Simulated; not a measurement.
`NC(N)(N)[SiH3]` + `[CH3][AlH][SH]` → `[CH3][AlH][S][SiH3]` + `NC(N)N`  (ligand exchange at the Si–C bond)

Computed with an electronic-structure code on PBE0-D4/def2-TZVP structures; ΔE is electronic, products minus reactants. CCSD(T)/CBS is the MP2 limit (def2-TZVPP, def2-QZVPP) plus CCSD(T) − MP2 in def2-TZVPP, frozen cores. This one scheme is used for every species. Functionals use def2-TZVPP. B3LYP here is the variant with VWN-RPA as its local correlation; programs differ in this. One conformer a species, not always the lowest.

```json
{"level": "B3LYP-D4", "ΔE (kcal/mol)": "-21.7"}
{"level": "B3LYP", "ΔE (kcal/mol)": "-22.0"}
```

**Question.** What does CCSD(T)/CBS give? (Best estimate.)

**Answer.** Computed: -22.5 kcal/mol. The listed levels differ from it by 0.8, 0.5 kcal/mol.

Largest T1 diagnostic among the species: 0.011.

In def2-TZVPP, CCSD(T) changes the Hartree–Fock value by +3.8 kcal/mol (the triples alone add +0.5 kcal/mol) and MP2 changes it by +2.9 kcal/mol. From PBE to PBE0 (25 % exact exchange), in def2-TZVPP and without D4, ΔE moves by −1.7 kcal/mol.

CCSD(T)/CBS has its own doubt, a few kJ/mol and more with outer-core shells, so smaller differences from it don't rank the levels.

Wall times of runs on species here (8 to 14 atoms): PBE0-D4/def2-TZVPP single point (4 runs), 2.6 to 5.5 s each on 2 to 4 threads; PBE0-D4/def2-TZVP vibrational analysis (2 runs), 1.9 to 2.4 min each on 2 threads. They ran on various AMD EPYC and Intel Xeon processors (where recorded). Some hosts were shared, so the times are rough. The program was a development build.
